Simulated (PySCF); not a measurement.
How the method moves the HOMO and LUMO of `[CH3][AlH-]([CH3])[AsH3+]`

Species: C2H10AlAs.
Geometry (PBE0-D3(BJ)/def2-SVP, Å), atoms numbered from 1 in this order:
```
atom  x, y, z in Å
C1    -1.509   -1.385   -0.145
Al2   -0.504    0.229   -0.680
C3    -0.624    1.871    0.417
As4    1.949   -0.514    0.065
H5    -1.154   -2.301   -0.647
H6    -2.573   -1.271   -0.420
H7    -1.484   -1.565    0.943
H8    -0.085    0.386   -2.225
H9    -1.556    2.413    0.178
H10    0.201    2.578    0.229
H11   -0.650    1.662    1.499
H12    2.597   -1.739   -0.538
H13    2.291   -0.818    1.507
H14    3.094    0.440   -0.190
```

Basis pcSseg-1 throughout (PySCF), one geometry. Isolated species at its PBE0-D3(BJ)/def2-SVP geometry, gas phase. The calculation is non-relativistic, for arsenic too.

Q: How do the orbital energies, the gap and the dipole change with the method?

A: 
| method | kind | HOMO (eV) | LUMO (eV) | gap (eV) | μ (D) | SCF cycles |
| --- | --- | --- | --- | --- | --- | --- |
| BLYP | GGA | -5.91 | -0.86 | 5.05 | 3.24 | 12 |
| OPBE | GGA | -6.01 | -0.85 | 5.16 | 3.40 | 12 |
| B97-D | GGA | -6.03 | -0.93 | 5.10 | 3.27 | 12 |
| PBE | GGA | -6.04 | -0.96 | 5.08 | 3.34 | 12 |
| KT2 | GGA | -6.13 | -1.06 | 5.07 | 3.34 | 12 |
| KT3 | GGA | -6.13 | -1.02 | 5.11 | 3.31 | 12 |
| LDA | LDA | -6.15 | -1.07 | 5.08 | 3.41 | 12 |
| BP86 | GGA | -6.15 | -1.05 | 5.10 | 3.32 | 12 |
| B97-2 | global hybrid | -7.05 | -0.18 | 6.87 | 3.43 | 11 |
| B3LYP | global hybrid | -7.08 | -0.35 | 6.73 | 3.37 | 11 |
| PBE0 | global hybrid | -7.30 | -0.13 | 7.17 | 3.49 | 11 |
| mPW1PW91 | global hybrid | -7.33 | -0.15 | 7.18 | 3.47 | 11 |
| BHandHLYP | global hybrid | -8.47 | 0.76 | 9.23 | 3.51 | 10 |
| CAM-B3LYP | range-separated hybrid | -8.67 | 0.89 | 9.56 | 3.50 | 10 |
| wB97X-D | range-separated hybrid | -9.18 | 1.63 | 10.82 | 3.51 | 11 |
| LC-wPBE | range-separated hybrid | -10.06 | 2.04 | 12.10 | 3.65 | 11 |
| HF | Hartree–Fock | -10.33 | 2.92 | 13.25 | 3.67 | 9 |

The HOMO spans 4.42 eV, from BLYP down to HF, and the gap runs from 5.05 eV (BLYP) to 13.25 eV (HF). Over the methods BLYP (0 %), OPBE (0 %), B97-D (0 %), PBE (0 %), KT2 (0 %), KT3 (0 %), LDA (0 %), BP86 (0 %), B97-2 (21 %), B3LYP (20 %), PBE0 (25 %), mPW1PW91 (25 %), BHandHLYP (50 %), HF (100 %), a straight line through the gap against the share of exact exchange rises by 0.82 eV for each 10 % (correlation coefficient 1.000). The dipole ranges from 3.24 D (BLYP) to 3.67 D (HF). This basis has no diffuse functions.

Timing: 17 timed runs behind this (inputs of 14 atoms) took 12 to 31 s of wall time each (median 24 s), on one thread of Arm Neoverse N1 or Arm Neoverse V2. For example: BHandHLYP/pcSseg-1 NMR shielding, 12 s; PBE0/pcSseg-1 NMR shielding, 13 s; CAM-B3LYP/pcSseg-1 NMR shielding, 18 s; KT3/pcSseg-1 NMR shielding, 31 s; BP86/pcSseg-1 NMR shielding, 31 s; PBE/pcSseg-1 NMR shielding, 31 s. Each time covers all that its run computed. The hosts were shared with other jobs.
